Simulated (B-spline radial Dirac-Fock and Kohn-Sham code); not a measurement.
**Elastic scattering of 40.7 keV positrons by the free francium atom**

The computed values come from an atomic code on a B-spline grid: relativistic (Dirac) partial waves in the static field of the Dirac-Fock atom, without polarisation or absorption potentials.

Input of the calculation (task.json; shells as n, l, electrons):

```json
{"items": [{
  "Z": 87,
  "q": 0,
  "cfg": [[1, 0, 2], [2, 0, 2], [2, 1, 6], [3, 0, 2], [3, 1, 6], [3, 2, 10], [4, 0, 2], [4, 1, 6], [4, 2, 10], [4, 3, 14], [5, 0, 2], [5, 1, 6], [5, 2, 10], [6, 0, 2], [6, 1, 6], [7, 0, 1]],
  "A": 223,
  "rrms": 5.6951,
  "do": "elastic",
  "energies": [[40700.0, 1]],
  "theta": [0, 1, 2, 3, 5, 7, 10, 15, 20, 25, 30, 40, 50, 60, 70, 80, 90, 100, 110, 120, 130, 140, 150, 160, 170, 180]
}]}
```

Launch: `python xray2_run.py task.json out`

```tsv
θ (°)	dσ/dΩ (Å²/sr)	Sherman function
0	317	0.000
1	83.4	0.000
2	23.8	0.000
3	8.64	0.000
5	2.03	0.000
7	0.733	0.000
10	0.239	0.001
15	0.0648	0.001
20	0.0256	0.001
25	0.0120	0.002
30	0.00632	0.002
40	0.00232	0.004
50	0.00107	0.005
60	0.000577	0.005
70	0.000344	0.006
80	0.000223	0.006
90	0.000154	0.007
100	0.000113	0.007
110	8.70e-05	0.006
120	7.00e-05	0.006
130	5.86e-05	0.005
140	5.08e-05	0.004
150	4.56e-05	0.003
160	4.23e-05	0.002
170	4.04e-05	0.001
180	3.98e-05	0.000
```

The total elastic cross section is 0.479 Å², the first transport cross section 0.00417 Å² and the second, weighted with (3/2) sin²θ, 0.00976 Å². The mean deflection is ⟨1 − cos θ⟩ = 0.00872, and 0.10 % of the collisions scatter beyond 90°.
